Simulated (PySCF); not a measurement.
The PySCF input:
```python
from pyscf import gto, scf, dft, solvent

mol = gto.M(
    atom='''
O     2.28171674    0.00183083    0.24036537
C     1.13046802    0.10135341    0.00916983
O     0.45776563    1.25266604   -0.12266770
C    -0.89808577    1.00807215   -0.42705147
C    -1.01341539   -0.52462465   -0.31593265
F    -1.71027590   -0.85935176    0.81397547
O     0.29178873   -0.95801497   -0.19885144
H    -1.53557081    1.50510836    0.30810886
H    -1.11882790    1.37535297   -1.43251139
H    -1.51708797   -1.02695625   -1.14926106
''',
    basis='6-31g',
    verbose=4,
)

mf = dft.RKS(mol)
mf.xc = 'b3lyp'
mf = mf.PCM()
mf.with_solvent.method = 'SS(V)PE'
mf.with_solvent.eps = 19.264
mf.kernel()
```

### Question
Estimate the dipole moment that PySCF with B3LYP/6-31G, SS(V)PE(2-propanol) returns for this input.

### Answer
6.13 D

### Question
Give the Mulliken (on the basis functions themselves) charges in atom order at the level B3LYP/6-31G, SS(V)PE(2-propanol).

### Answer
O1 -0.38, C2 0.68, O3 -0.47, C4 -0.07, C5 0.33, F6 -0.32, O7 -0.46, H8 0.23, H9 0.23, H10 0.22

### Question
Estimate the HOMO energy that B3LYP/6-31G, SS(V)PE(2-propanol) returns for this input.

### Answer
-8.97 eV

### Question
What HOMO-LUMO gap does B3LYP/6-31G, SS(V)PE(2-propanol) give?

### Answer
9.02 eV

### Question
Predict the number of basis functions from B3LYP/6-31G, SS(V)PE(2-propanol).

### Answer
69
